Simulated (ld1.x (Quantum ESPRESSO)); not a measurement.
## Yb PAW: all-electron and pseudo phase curves

ytterbium (Yb), PAW, made with ld1.x (Quantum ESPRESSO) 7.5 (PBE, fully relativistic). Core [Kr] 4d10, reference 4f14 5s2 5p6 5d0 6s0 6p0 (charge +2). Waves: 5s (bound): rcut 1.90, rcutus 2.25 bohr; 6s (bound, empty): rcut 1.90, rcutus 2.25 bohr; 5p (bound): rcut 1.85, rcutus 2.00 bohr; 6p (bound, empty): rcut 1.85, rcutus 2.00 bohr; 5d (bound, empty): rcut 2.10, rcutus 2.70 bohr; 5d channel at 3.15 Ry: rcut 2.10, rcutus 2.70 bohr; 4f (bound): rcut 0.80, rcutus 0.90 bohr; 4f channel at 0.5 Ry: rcut 0.80, rcutus 0.90 bohr. Local part: all-electron potential smoothed inside 1.35 bohr (lloc = -2). Core correction: Bessel-smoothed model core inside 0.55 bohr. Augmentation charge: BESSEL, radius 0.75 bohr.

Open shells are filled in proportion to 2j + 1 (rel_dist='average').

The phase is arctan(r·u′/u) with u = r·R(r), unwrapped; energies in Ry, scanned from -7 to 5 Ry. A pole is an energy at which the radial function vanishes at the test radius. The pseudo phase is shifted by a multiple of π to meet the all-electron one at the reference energy, and phase errors are pseudo minus all-electron; the curves can meet again beyond the range given. Levels narrower than the energy grid can be missing from the lists of poles.

Problem. For each channel, where are the poles, and over which energies does the pseudopotential scatter like the atom?

Solution.

| channel | radius (bohr) | reference energy (Ry) | poles, all-electron | poles, pseudo | unbroken range about the reference energy with phases within 0.05 rad | phase error 1 Ry above the reference energy (rad) |
| --- | --- | --- | --- | --- | --- | --- |
| s | 2.95 | -1.12 | -5.09, 0.96 | -5.09, 0.97 | below 3.8 | +0.000 |
| p1/2 | 2.95 | -0.81 | -3.35, 2.03 | -3.35, 2.06 | below 4.6 | +0.001 |
| p3/2 | 2.95 | -0.75 | -2.86, 2.47 | -2.86, 2.48 | the whole range | +0.001 |
| d3/2 | 2.95 | -1.00 | -0.41, 4.69 | -0.41, 4.62 | below 1.6 | -0.004 |
| d5/2 | 2.95 | -0.97 | -0.34, 4.81 | -0.34, 4.73 | below 1.7 | -0.004 |
| f5/2 | 2.95 | -1.35 | -1.33, 2.48 | -1.33, 2.48 | the whole range | +0.000 |
| f7/2 | 2.95 | -1.25 | -1.23, 2.50 | -1.23, 2.50 | the whole range | +0.000 |

The ghost test of this file was not conclusive.

Phases in the p1/2 channel:

| E (Ry) | all-electron | pseudo |
| --- | --- | --- |
| -7.00 | 1.425 | 1.425 |
| -6.48 | 1.417 | 1.417 |
| -5.96 | 1.407 | 1.408 |
| -5.44 | 1.396 | 1.396 |
| -4.92 | 1.380 | 1.380 |
| -4.40 | 1.356 | 1.357 |
| -3.88 | 1.302 | 1.302 |
| -3.36 | -1.562 | -1.562 |
| -2.84 | -1.780 | -1.780 |
| -2.32 | -1.843 | -1.843 |
| -1.80 | -1.922 | -1.922 |
| -1.28 | -2.069 | -2.069 |
| -0.76 | -2.467 | -2.467 |
| -0.24 | -3.621 | -3.620 |
| 0.28 | -4.315 | -4.314 |
| 0.80 | -4.531 | -4.530 |
| 1.32 | -4.632 | -4.630 |
| 1.84 | -4.694 | -4.692 |
| 2.36 | -4.741 | -4.738 |
| 2.88 | -4.784 | -4.779 |
| 3.40 | -4.830 | -4.820 |
| 3.92 | -4.889 | -4.871 |
| 4.44 | -4.985 | -4.945 |
| 4.96 | -5.203 | -5.082 |

The calculation behind this took 3.2 s on one thread (processor not recorded).
